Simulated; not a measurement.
Reactions of C3H9BS (`CB(C)CS`).

Gas-phase electronic energies from the program, PBE0-D4/def2-TZVP geometries. CCSD(T)/CBS is the MP2 limit (def2-TZVPP, def2-QZVPP) plus CCSD(T) − MP2 in def2-TZVPP, frozen cores. This one scheme is used for every species. DFT in def2-TZVPP. Elements past krypton have def2 core potentials. For Ge, Sn outer-core shells are correlated without core-valence functions, which leaves a few kJ/mol of doubt a bond. Scalar relativity is left out up to krypton. Each species was taken in one conformer, which may not be the lowest. Close contacts that the SMILES don't draw, and that count in the energies: S···B 2.35 Å in `CB(C)CS`; S···B 2.15 Å in `CBCS`.

```
                                                                    reaction  CCSD(T)/CBS(def2) (kJ/mol)
        `CB(C)CS` + `O[SiH](F)[NH][GeH3]` → `C[N]([GeH3])[SiH](O)F` + `CBCS`                          82
                                                       `CB(C)CS` → `CC(C)BS`                         -33
                                               `CB(C)CS` + H₂ → `CBCS` + CH₄                         -25
                                                         `CB(C)CS` → `CCBSC`                         -25
                                 `CB(C)CS` + `OB(S)Cl` → `COB(S)Cl` + `CBCS`                           ?
                                  `CB(C)CS` + `C=C=N` → `C=C=NB(C)C` + CH₃SH                         -99
                              `CB(C)CS` + `F[SiH3]` → `CB(C)[SiH2]F` + CH₃SH                           ?
`CB(C)CS` + `[OH][Sn]([OH])([Cl])[Cl]` → `C[O][Sn]([OH])([Cl])[Cl]` + `CBCS`                           ?
                              `CB(C)CS` + `N[SiH3]` → `CB(C)N[SiH3]` + CH₃SH                        -113
                                    `CB(C)CS` + `O=CO` → `CB(C)OC=O` + CH₃SH                         -93
```

Task: Fill in the missing values. (Estimate.)

Result: the program gave: `CB(C)CS` + `OB(S)Cl` → `COB(S)Cl` + `CBCS`: +93.8 kJ/mol; `CB(C)CS` + `F[SiH3]` → `CB(C)[SiH2]F` + CH₃SH: +39.1 kJ/mol; `CB(C)CS` + `[OH][Sn]([OH])([Cl])[Cl]` → `C[O][Sn]([OH])([Cl])[Cl]` + `CBCS`: +98.5 kJ/mol.

Largest T1 diagnostic: 0.016, for `O=CO`.

Wall times of runs on species here (2 to 15 atoms): PBE0-D4/def2-TZVPP single point (21 runs), 0.05 to 12 s each on 2 to 4 threads, plus one NVIDIA H100 GPU for 2 of the runs; PBE0-D4/def2-TZVP vibrational analysis (15 runs), 0.15 s to 4.8 min each on 2 to 4 threads, plus one NVIDIA H100 GPU for one of the runs. They ran on various AMD EPYC, Arm Neoverse and Intel Xeon processors (where recorded). Some hosts and some GPUs were shared, so the times are rough. The program was a development build.
